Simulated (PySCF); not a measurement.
Isomers C₈H₉F:

A. `C=C(F)C(=C)C#CCC`
B. `FC/C=C\C#CC1CC1`
C. `C(/C(CC#C)=C\F)C=C`

Spectrum 1. 1H NMR (500 MHz, computed): δ 6.88 (m, 1H), 5.87 (m, 1H), 5.56 (m, 1H), 5.42 (m, 1H), 3.31 (d, 2H), 2.85 (d, 2H), 1.40 (t, 1H). 13C{1H} NMR (computed): δ 154.5 (CH), 145.6 (CH), 125.5 (C), 124.2 (CH2), 87.0 (C), 75.4 (CH), 35.8 (CH2), 20.6 (CH2).

Spectrum 2. 1H NMR (500 MHz, computed): δ 6.12 (m, 1H), 5.90 (m, 1H), 5.38 (m, 1H), 5.16 (m, 1H), 2.55 (q, 2H), 1.29 (t, 3H). 13C{1H} NMR (computed): δ 173.3 (C), 130.1 (C), 129.6 (CH2), 104.1 (C), 101.1 (CH2), 83.5 (C), 16.4 (CH3), 16.3 (CH2).

Spectrum 3. 1H NMR (500 MHz, computed): δ 6.33 (m, 1H), 5.82 (m, 1H), 5.49 (m, 2H), 1.51 (m, 1H), 0.92 (m, 2H), 0.72 (m, 2H). 13C{1H} NMR (computed): δ 146.3 (CH), 116.9 (CH), 115.0 (C), 85.8 (CH2), 78.4 (C), 12.9 (CH2), 3.5 (CH).

How the numbers were obtained: GFN2-xTB structure, NMR shieldings at PBE0/pcSseg-1/GIAO, in PySCF (no solvent, averaged over atoms made equivalent by symmetry, fast rotation or ring inversion, relativity neglected, a single conformation).

Chemical shifts δ = σref − σ; 1H (σ = 31.72 ppm), 13C (σ = 186.93 ppm) against TMS, all at this level. Splittings of carbon signals by F and P are missing where no couplings were computed. Where no couplings were computed, multiplicities follow the n + 1 count of equivalent neighbours, and m marks all less simple cases (inequivalent or close neighbours, rings, F or P nearby). Shifts are as computed. Against solution values, carbons near 30 ppm lie about +3 ppm off and those near 130 ppm about +5 ppm. Of 1309 compounds with measured shifts, 239 miss one by over three times the rms of a fit or turn the order of signals round; such compounds aren't used in these exercises.

Match each spectrum to its structure.

Answers

1–C, 2–A, 3–B.

- Spectrum 1 (C): 8 13C signals; δC 154.5 is an alkene CH; δC 145.6 is an alkene CH.
- Spectrum 2 (A): 8 13C signals; δC 130.1 is a fully substituted alkene carbon; δC 129.6 is a terminal =CH2 carbon.
- Spectrum 3 (B): 7 13C signals; δC 146.3 is an alkene CH; δC 116.9 is an alkene CH.

Timing: 3 timed runs behind this (PBE0/pcSseg-1 NMR shielding; inputs of 18 atoms) took 32 to 60 s of wall time each, on one thread of various Arm Neoverse processors. The hosts were shared with other jobs.
